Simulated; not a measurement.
Species: AlCl (charge 0, triplet). SMILES: [Cl][Al]
Coordinates optimised at B3LYP-D3(BJ)/def2-TZVP:
```
Al
Cl 1 2.1255
```
Charge 0, spin multiplicity 3.

Wanted: vertical ionisation energy (to the doublet state of charge +1; each state is the SCF solution reached for its spin), in eV. Correlated levels leave the core frozen; radicals and triplets are spin-unrestricted; no spin-orbit term is included. No relativistic terms. Basis-set limits of correlation are two-point, X^-3; Hartree-Fock from the larger set. [CCSD(T)-MP2]/basis is that difference in the basis named.

```json
[
 {"level": "HF/aug-cc-pV(Q+d)Z", "program": "unnamed code", "vertical ionisation energy (eV)": "6.21"},
 {"level": "HF/def2-QZVPPD", "program": "unnamed code", "vertical ionisation energy (eV)": "6.21"},
 {"level": "r2SCAN/def2-TZVPD", "program": "unnamed code", "vertical ionisation energy (eV)": "6.44"},
 {"level": "B3LYP/def2-TZVPD", "program": "unnamed code", "vertical ionisation energy (eV)": "6.29"},
 {"level": "B2PLYP/def2-TZVPD", "program": "unnamed code", "vertical ionisation energy (eV)": "6.20"},
 {"level": "MP2/def2-SVPD", "program": "unnamed code", "vertical ionisation energy (eV)": "6.26"},
 {"level": "MP2/aug-cc-pV(T+d)Z", "program": "unnamed code", "vertical ionisation energy (eV)": "[?]"},
 {"level": "MP2/def2-TZVPPD", "program": "unnamed code", "vertical ionisation energy (eV)": "6.29"},
 {"level": "SCS-MP2/aug-cc-pV(T+d)Z", "program": "unnamed code", "vertical ionisation energy (eV)": "[?]"},
 {"level": "SCS-MP2/def2-TZVPPD", "program": "unnamed code", "vertical ionisation energy (eV)": "6.21"},
 {"level": "SCS-MP2/aug-cc-pV(Q+d)Z", "program": "unnamed code", "vertical ionisation energy (eV)": "[?]"},
 {"level": "SCS-MP2/def2-QZVPPD", "program": "unnamed code", "vertical ionisation energy (eV)": "[?]"},
 {"level": "CCSD/def2-TZVPPD", "program": "unnamed code", "vertical ionisation energy (eV)": "6.32"},
 {"level": "CCSD/aug-cc-pV(Q+d)Z", "program": "unnamed code", "vertical ionisation energy (eV)": "6.37"},
 {"level": "CCSD/CBS(aug-cc-pV(T+d)Z,aug-cc-pV(Q+d)Z)", "program": "unnamed code", "vertical ionisation energy (eV)": "6.39"},
 {"level": "CCSD(T)/def2-QZVPPD", "program": "unnamed code", "vertical ionisation energy (eV)": "6.35"},
 {"level": "RI-MP2/CBS(aug-cc-pV(T+d)Z,aug-cc-pV(Q+d)Z)+[CCSD(T)-MP2]/aug-cc-pV(T+d)Z", "program": "unnamed code", "vertical ionisation energy (eV)": "6.36"},
 {"level": "RI-MP2/CBS(def2-TZVPPD,def2-QZVPPD)+[CCSD(T)-MP2]/def2-TZVPPD", "program": "unnamed code", "vertical ionisation energy (eV)": "6.36"},
 {"level": "RI-MP2/CBS(aug-cc-pV(T+d)Z,aug-cc-pV(Q+d)Z)+[CCSD(T)-MP2]/aug-cc-pV(Q+d)Z", "program": "unnamed code", "vertical ionisation energy (eV)": "6.37"},
 {"level": "RI-MP2/CBS(def2-TZVPPD,def2-QZVPPD)+[CCSD(T)-MP2]/def2-QZVPPD", "program": "unnamed code", "vertical ionisation energy (eV)": "6.37"},
 {"level": "CCSD(T)/CBS(aug-cc-pV(T+d)Z,aug-cc-pV(Q+d)Z)", "program": "unnamed code", "vertical ionisation energy (eV)": "[?]"}
]
```

**Question.** Some entries are withheld; supply them.

**Answer.** 
- MP2/aug-cc-pV(T+d)Z, vertical ionisation energy (eV): 6.30
- SCS-MP2/aug-cc-pV(T+d)Z, vertical ionisation energy (eV): 6.22
- SCS-MP2/aug-cc-pV(Q+d)Z, vertical ionisation energy (eV): 6.25
- SCS-MP2/def2-QZVPPD, vertical ionisation energy (eV): 6.24
- CCSD(T)/CBS(aug-cc-pV(T+d)Z,aug-cc-pV(Q+d)Z), vertical ionisation energy (eV): 6.38
